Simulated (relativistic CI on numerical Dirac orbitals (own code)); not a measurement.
## Fr8+: q coefficients and field-shift factors

Calculated at this level of theory: Dirac-Coulomb-Breit CI, orbitals from a KLI potential per configuration, derivatives by finite differences, unscaled Slater integrals, QED left out (own radial code, finite nucleus).

CI space (outside the closed core [Xe] 4f14): 5d10 6s, 5d10 6p, 5d10 6d, 5d9 6s2, 5d10 5f, 5d10 6f, 5d9 6s 5f, 5d8 6s 6p2. Levels of other configurations are missing.

With x = (α/α₀)² − 1 an excitation energy changes as ω = ω₀ + qx; K = 2q/ω₀ is the relative enhancement. Terms are leading LS components, so labels can repeat. The field-shift factor is F = δν/δ⟨r²⟩ for the transition from the lowest level.

Lowest level 5d10 6s 2S_1/2.

| Level | ω₀ (cm⁻¹) | q (cm⁻¹) | K | F (GHz/fm²) |
| --- | --- | --- | --- | --- |
| 5d10 6p 2P°_1/2 | 127852 | 30820 | 0.482 | -324 |
| 5d10 6p 2P°_3/2 | 189206 | 115800 | 1.22 | -355 |
| 5d10 5f 2F°_5/2 | 304931 | 143300 | 0.94 | -358 |
| 5d10 5f 2F°_7/2 | 307065 | 144500 | 0.941 | -357 |
| 5d9 6s2 2D_5/2 | 322878 | -172500 | -1.07 | 408 |
| 5d9 6s2 2D_3/2 | 362366 | -97890 | -0.54 | 309 |
| 5d10 6d 2D_3/2 | 374110 | 85540 | 0.457 | -247 |
| 5d10 6d 2D_5/2 | 381728 | 130300 | 0.683 | -351 |
| 5d10 6f 2F°_5/2 | 571577 | 131400 | 0.46 | -352 |
| 5d10 6f 2F°_7/2 | 573087 | 132600 | 0.463 | -351 |
| 5d9 6s 5f 4P°_1/2 | 590283 | -24980 | -0.0846 | 46 |
| 5d9 6s 5f 4P°_3/2 | 595005 | -22890 | -0.0769 | 46.2 |
| 5d9 6s 5f 4P°_5/2 | 603035 | -20570 | -0.0682 | 46.8 |
| 5d9 6s 5f 4H°_13/2 | 605924 | -24790 | -0.0818 | 48 |
| 5d9 6s 5f 4H°_11/2 | 608900 | -24190 | -0.0794 | 45.7 |
| 5d9 6s 5f 2P°_1/2 | 609043 | -19550 | -0.0642 | 31 |
| 5d9 6s 5f 4H°_9/2 | 612870 | -22890 | -0.0747 | 42.3 |
| 5d9 6s 5f 4F°_7/2 | 615408 | -26100 | -0.0848 | 47.6 |
| 5d9 6s 5f 4F°_5/2 | 616405 | -24660 | -0.08 | 45.3 |
| 5d9 6s 5f 2P°_3/2 | 616481 | -19060 | -0.0618 | 35.9 |
| 5d9 6s 5f 2D°_3/2 | 617833 | -22890 | -0.0741 | 42.3 |
| 5d9 6s 5f 4F°_9/2 | 618451 | -25040 | -0.081 | 47.4 |
| 5d9 6s 5f 4H°_7/2 | 622932 | -21080 | -0.0677 | 43.8 |

At this charge configurations can still be misplaced by up to about 7 % of their energy. Levels and lines within the n = 5 or 6 shells can be off by up to 10 % or somewhat more, and those that change n by about 2 %, since core polarisation is missing. Levels that differ in their count of f electrons can be misplaced by several ten thousand cm⁻¹, since the correlation energy of f electrons is missing or only estimated; rates across such gaps can be off by orders of magnitude.
